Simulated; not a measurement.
Results of a calculation; reference values are marked as such.
Correlation energies from several functionals, in hartree. Species: Lu3+ [Xe] 4f14; Be3+ 1s1; Ca2+ [Ar]; Ir41+ [Kr]; Am2+ [Rn] 5f7. Level of theory: non-relativistic Kohn-Sham, exchange-only LDA, spin-polarised, spherical densities, point nucleus (a radial shooting solver on a logarithmic mesh with Libxc functionals). Every spin shell is full or empty, so the densities are truly spherical. Functionals are evaluated on that one density, not self-consistently.

| functional | Lu3+ | Be3+ | Ca2+ | Ir41+ | Am2+ |
|---|---|---|---|---|---|
| PW92 | -7.1099 | -0.037584 | -1.5113 | -4.4286 | -9.9545 |
| VWN5 | -7.1398 | -0.037517 | -1.5184 | -4.4441 | -9.9940 |
| PZ | -7.1137 | -0.037742 | -1.5085 | -4.4412 | -9.9583 |
| Chachiyo | -7.0301 | -0.037188 | -1.4854 | -4.3974 | -9.8444 |
| PBE | -4.1263 | -0.0061929 | -0.73858 | -2.1044 | -5.9371 |
| PBEsol | -4.6296 | -0.0086568 | -0.85707 | -2.4222 | -6.6230 |
| LYP | -3.7127 | 0 | -0.78848 | -2.0224 | -5.1160 |
| P86 | -4.6423 | 0.0047996 | -0.84087 | -2.6345 | -6.6527 |
| PW91 | -4.4368 | -0.0080311 | -0.81006 | -2.3776 | -6.3597 |
| OP (B88) | -3.6433 | 0 | -0.76730 | -2.0072 | -5.0364 |
| TPSS | -4.1258 | 0 | -0.74298 | -2.1087 | -5.9340 |
| SCAN | -4.1785 | 0 | -0.72406 | -2.1223 | -5.9931 |
| r2SCAN | -4.1948 | 0 | -0.73133 | -2.1360 | -6.0041 |
| Tao-Mo | -4.0300 | 0 | -0.68440 | -2.0355 | -5.8227 |

Cost: 5 timed runs behind this took 0.03 to 0.22 s of wall time each (median 0.12 s), on one thread of Intel Xeon 6975P-C. The hosts were shared, so the times are rough.
